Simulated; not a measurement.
An input meant for Ti3F2 (charge 0, triplet; atoms displaced at random, 0.15 Å in each coordinate).

```yaml
crystal:
  periodic: [false, false, false]
  atoms:
    - {symbol: Ti, position_ang: [-1.204540, -0.581213, 0.776070]}
    - {symbol: Ti, position_ang: [1.557146, 0.471591, -0.306530]}
    - {symbol: Ti, position_ang: [0.955680, -0.804007, 1.097446]}
    - {symbol: F, position_ang: [-2.233686, -0.451227, 0.319137]}
    - {symbol: F, position_ang: [1.400010, 1.124321, -1.869195]}
basis:
  gaussian: {orbitals: 6-31G}
magnetization: {spin_polarized: true, initial_magnetization: 2}
hamiltonian: {xc: {name: HF}}
correlation: {active_space: {window: {electrons: 6, orbitals: 2}}}
```

```sh
$ dft run in.yaml --threads 4 --pin off --events-out ev --progress --plain --max-ram 4787MiB
```

Output, abridged:

```
Error: invalid value for `correlation.active_space`: it starts from restricted Hartree–Fock orbitals; set hamiltonian.xc: hf without magnetization.spin_polarized
```

The 6-31G sets use Cartesian d functions.

The run behind this (5 atoms in its input) lasted 0.05 s of wall time on 4 threads of Arm Neoverse V1. The host was shared, and the program was a development build.
